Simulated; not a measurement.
Species: Es LXXII. Configuration: [Ar] 3d10.

All-electron calculation, scalar-relativistic Kohn-Sham, SCAN, spin-polarised, spherical densities, finite nucleus; meta-GGA in the generalised Kohn-Sham scheme; Fermi nuclear charge, rms radius 5.85 fm (estimated from 0.836 A^(1/3) + 0.57 fm). Program: a radial shooting solver on a logarithmic mesh with Libxc functionals.

Energy parts (eV):
part                       energy
total                  -788522.25
kinetic                 981985.21
electron-nucleus      -1869729.41
Hartree                 108788.10
exchange-correlation     -9566.15

Orbitals (lengths in bohr, moments of r in powers of bohr; r(max) is where P^2 peaks):
orbital,occ.,eigenvalue (eV),<1/r>,r(max)
1s,2,-144055.7,140.9,0.007062
2s,2,-31629.70,33.37,0.04289
2p,6,-26468.86,26.64,0.03748
3s,2,-11491.23,12.45,0.1209
3p,6,-10052.86,10.61,0.1250
3d,10,-8998.376,9.745,0.1020

The highest occupied level is 3d at -8998.4 eV. For comparison, the ionisation energy in NIST's Atomic Spectra Database is 8960 eV (theoretical). In exact Kohn-Sham theory the highest level is minus the ionisation energy, but local and semilocal functionals leave it too shallow, through self-interaction and a potential that decays too fast; potentials with the right tail come closer. The electron density at the nucleus is 1.243e+07 e/bohr^3 (large components only).

Beside tabulated values, note that scalar-relativistic runs lack spin-orbit coupling.

Timing: the run behind this took 0.14 s (wall time) on one thread (processor not recorded).
